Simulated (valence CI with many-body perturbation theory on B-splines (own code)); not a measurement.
E1 transitions of Rg6+

Level of theory: valence CI with perturbative core correlation (CI+MBPT): five valence electrons over a frozen Dirac-Fock core [Rn] 5f14, radial functions for each j: 7 s, 7 p, 8 d, 6 f, 4 g, 1 h, with the one-electron correlation potential Σ1 (screened to all orders), the two-electron term Σ2, the three-electron term Σ3, Breit, model QED; selected single and double excitations, second order for the rest, scaled by the run's own slope (own B-spline code, finite nucleus).

No measured levels were compared; by estimate terms of the open shell hold to 2 to 4 % of their energy, and close levels can change places; different configurations can be misplaced against each other by 1,000 to 8,000 cm⁻¹. Among the levels kept, up to 1600 cm⁻¹ of a level comes from second order outside the variational space, and about a tenth of that is noise between levels of different J, which matters for small intervals. The start configuration was taken from a lighter ion of the sequence.

Lines 351 to 400 of 556 in falling wavelength, among levels below 261290 cm⁻¹, chosen from the strongest by gf and those to the six lowest levels. Wavelengths and rates use the calculated energies, so an error of 2000 cm⁻¹ moves a line at 555.8 Å by 1.1 % and its rate by three times that or more. Electric multipoles are in the length gauge, E1 and E2 with the static RPA response of the core. Weak lines are less certain than strong ones. Lines between different terms over intervals too small for the method are left out, as are lines whose strength nearly cancels. Where a level lies close to another of its J and parity, the split of strength between their lines is uncertain. The highest levels of a list are the least certain.

Levels are named by their leading jj configuration (3d3/2^4 stands for four electrons in 3d with j = 3/2), which in mixed levels can hold well under half, so a name can repeat and another be missing. Letters in brackets count levels of one name in rising energy.

```
λ vac (Å)                               Upper                         Lower   A (s⁻¹)  log gf  Branch %
    555.8     (6d3/2 6d5/2^3 7p1/2) J=7/2 [d]   (6d3/2^2 6d5/2^3) J=5/2 [c]  8.41e+08   -0.51       9.4
    555.5   (6d3/2^2 6d5/2^2 7p1/2) J=5/2 [f]   (6d3/2^3 6d5/2^2) J=3/2 [b]  5.35e+08   -0.83      12.7
    555.3   (6d3/2^2 6d5/2^2 7p1/2) J=5/2 [d]   (6d3/2^3 6d5/2^2) J=3/2 [a]  8.27e+08   -0.64      22.4
    555.2  (6d3/2^2 6d5/2 7s 7p1/2) J=7/2 [b]  (6d3/2^3 6d5/2 7s) J=5/2 [a]  3.31e+09    0.09      36.3
    555.2   (6d3/2^2 6d5/2^2 7p1/2) J=5/2 [b]   (6d3/2^3 6d5/2^2) J=5/2 [a]  2.88e+09   -0.10      60.7
    554.8   (6d3/2^2 6d5/2^2 7p1/2) J=5/2 [d]   (6d3/2^3 6d5/2^2) J=7/2 [a]  2.64e+08   -1.14       7.2
    553.6     (6d3/2^3 6d5/2 7p3/2) J=9/2 [a]   (6d3/2^2 6d5/2^3) J=7/2 [b]  2.82e+08   -0.89       1.7
    553.2  (6d3/2^2 6d5/2 7s 7p1/2) J=9/2 [b]      (6d3/2^3 6d5/2 7s) J=9/2  3.61e+09    0.22      44.1
    553.2     (6d3/2 6d5/2^3 7p1/2) J=1/2 [d]   (6d3/2^2 6d5/2^3) J=3/2 [b]  2.60e+09   -0.62      32.4
    553.0  (6d3/2^2 6d5/2 7s 7p1/2) J=9/2 [b]  (6d3/2^3 6d5/2 7s) J=7/2 [a]  1.63e+09   -0.13      19.9
    553.0   (6d3/2^2 6d5/2^2 7p1/2) J=7/2 [d]   (6d3/2^3 6d5/2^2) J=7/2 [a]  1.70e+09   -0.20      30.9
    552.7     (6d3/2 6d5/2^3 7p1/2) J=5/2 [e]   (6d3/2^2 6d5/2^3) J=7/2 [c]  8.48e+08   -0.63       6.9
    552.3   (6d3/2^2 6d5/2^2 7p1/2) J=3/2 [e]   (6d3/2^3 6d5/2^2) J=3/2 [b]  2.42e+09   -0.35      36.8
    552.0     (6d3/2 6d5/2^3 7p1/2) J=5/2 [c]   (6d3/2^2 6d5/2^3) J=5/2 [b]  1.14e+09   -0.51      17.7
    551.7     (6d3/2 6d5/2^3 7p1/2) J=9/2 [b]   (6d3/2^2 6d5/2^3) J=7/2 [a]  8.36e+08   -0.42      13.7
    551.7        (6d3/2^3 6d5/2 7p3/2) J=11/2      (6d3/2^2 6d5/2^3) J=13/2  3.57e+08   -0.71       3.6
    551.1  (6d3/2^2 6d5/2 7s 7p1/2) J=3/2 [b]  (6d3/2^3 6d5/2 7s) J=5/2 [a]  2.48e+09   -0.35      24.8
    551.1     (6d3/2 6d5/2^3 7p1/2) J=3/2 [c]   (6d3/2^2 6d5/2^3) J=5/2 [c]  2.19e+09   -0.40      30.8
    550.8     (6d3/2 6d5/2^3 7p1/2) J=3/2 [b]   (6d3/2^2 6d5/2^3) J=5/2 [b]  6.31e+08   -0.94       9.8
    550.1    (6d3/2 6d5/2^3 7p1/2) J=11/2 [b]      (6d3/2^2 6d5/2^3) J=11/2  1.13e+09   -0.21      19.0
    550.0    (6d3/2 6d5/2^3 7p1/2) J=11/2 [b]   (6d3/2^2 6d5/2^3) J=9/2 [a]  2.73e+08   -0.83       4.6
    549.9     (6d3/2^3 6d5/2 7p3/2) J=7/2 [c]   (6d3/2^2 6d5/2^3) J=5/2 [c]  3.58e+08   -0.89       2.6
    547.7   (6d3/2^2 6d5/2^2 7p1/2) J=3/2 [e]            (6d3/2^4 7s) J=1/2  2.33e+09   -0.38      35.4
    546.6     (6d3/2 6d5/2^3 7p1/2) J=7/2 [b]   (6d3/2^2 6d5/2^3) J=5/2 [a]  1.26e+09   -0.35      25.0
    546.1     (6d3/2^3 6d5/2 7p3/2) J=7/2 [c]   (6d3/2^2 6d5/2^3) J=7/2 [b]  1.52e+09   -0.27      11.0
    545.3   (6d3/2^2 6d5/2^2 7p1/2) J=5/2 [e]   (6d3/2^3 6d5/2^2) J=3/2 [a]  1.09e+09   -0.53      22.2
    545.2     (6d3/2 6d5/2^3 7p1/2) J=9/2 [c]   (6d3/2^2 6d5/2^3) J=7/2 [b]  5.63e+08   -0.60       8.4
    545.1     (6d3/2 6d5/2^3 7p1/2) J=5/2 [d]   (6d3/2^2 6d5/2^3) J=5/2 [c]  8.88e+08   -0.62      13.8
    544.9     (6d3/2 6d5/2^3 7p1/2) J=5/2 [c]   (6d3/2^2 6d5/2^3) J=3/2 [a]  5.34e+08   -0.85       8.3
    544.9     (6d3/2^3 6d5/2 7p3/2) J=5/2 [b]   (6d3/2^2 6d5/2^3) J=5/2 [b]  7.75e+08   -0.68       4.1
    544.8   (6d3/2^2 6d5/2^2 7p1/2) J=5/2 [c]   (6d3/2^3 6d5/2^2) J=5/2 [a]  6.86e+08   -0.74      18.4
    544.8   (6d3/2^2 6d5/2^2 7p1/2) J=5/2 [e]   (6d3/2^3 6d5/2^2) J=7/2 [a]  9.12e+08   -0.61      18.5
    544.5     (6d3/2 6d5/2^3 7p1/2) J=7/2 [c]   (6d3/2^2 6d5/2^3) J=9/2 [a]  2.93e+08   -0.98       6.5
    543.3  (6d3/2^2 6d5/2 7s 7p1/2) J=3/2 [c]   (6d3/2^2 6d5/2^3) J=1/2 [b]  1.12e+09   -0.70      16.4
    542.6  (6d3/2^2 6d5/2 7s 7p1/2) J=5/2 [b]  (6d3/2^3 6d5/2 7s) J=3/2 [a]  3.05e+09   -0.09      31.5
    542.4   (6d3/2^2 6d5/2^2 7p1/2) J=7/2 [e]   (6d3/2^3 6d5/2^2) J=5/2 [b]  8.06e+08   -0.55      14.7
    542.0   (6d3/2^2 6d5/2^2 7p1/2) J=7/2 [e]       (6d3/2^3 6d5/2^2) J=9/2  1.00e+09   -0.45      18.3
    541.8            (6d3/2^3 7s 7p1/2) J=5/2   (6d3/2^3 6d5/2^2) J=5/2 [b]  6.17e+08   -0.79      26.5
    541.6     (6d3/2 6d5/2^3 7p1/2) J=5/2 [f]   (6d3/2^2 6d5/2^3) J=7/2 [c]  1.48e+09   -0.41      27.8
    541.3     (6d3/2 6d5/2^3 7p1/2) J=5/2 [d]   (6d3/2^2 6d5/2^3) J=7/2 [b]  3.78e+08   -1.00       5.9
    540.4  (6d3/2^2 6d5/2 7s 7p1/2) J=7/2 [b]   (6d3/2^2 6d5/2^3) J=5/2 [c]  3.92e+08   -0.86       4.3
    539.7     (6d3/2 6d5/2^3 7p1/2) J=3/2 [b]   (6d3/2^2 6d5/2^3) J=1/2 [a]  5.86e+08   -0.99       9.1
    538.9     (6d3/2 6d5/2^3 7p1/2) J=7/2 [a]   (6d3/2^3 6d5/2^2) J=7/2 [b]  5.24e+08   -0.74      11.6
    538.6     (6d3/2^3 6d5/2 7p3/2) J=7/2 [a]   (6d3/2^2 6d5/2^3) J=9/2 [a]  5.88e+08   -0.69       6.3
    538.5     (6d3/2 6d5/2^3 7p1/2) J=1/2 [b]   (6d3/2^3 6d5/2^2) J=3/2 [b]  1.95e+09   -0.77      40.5
    538.0     (6d3/2 6d5/2^3 7p1/2) J=3/2 [d]   (6d3/2^2 6d5/2^3) J=1/2 [b]  9.04e+08   -0.80      14.9
    537.9   (6d3/2^2 6d5/2^2 7p1/2) J=9/2 [d]       (6d3/2^3 6d5/2^2) J=9/2  1.66e+09   -0.14      36.5
    537.8     (6d3/2^3 6d5/2 7p3/2) J=3/2 [b]   (6d3/2^2 6d5/2^3) J=3/2 [a]  8.05e+08   -0.86       5.3
    536.2   (6d3/2^2 6d5/2^2 7p1/2) J=7/2 [c]   (6d3/2^3 6d5/2^2) J=5/2 [a]  5.60e+08   -0.71      15.8
    536.0     (6d3/2 6d5/2^3 7p1/2) J=1/2 [c]  (6d3/2^3 6d5/2 7s) J=3/2 [a]  1.44e+09   -0.91      17.5
```

Run time: the run behind this needed 16 min of wall time on one thread of Intel Xeon at 2.3 GHz. The host was shared, so the time is rough.
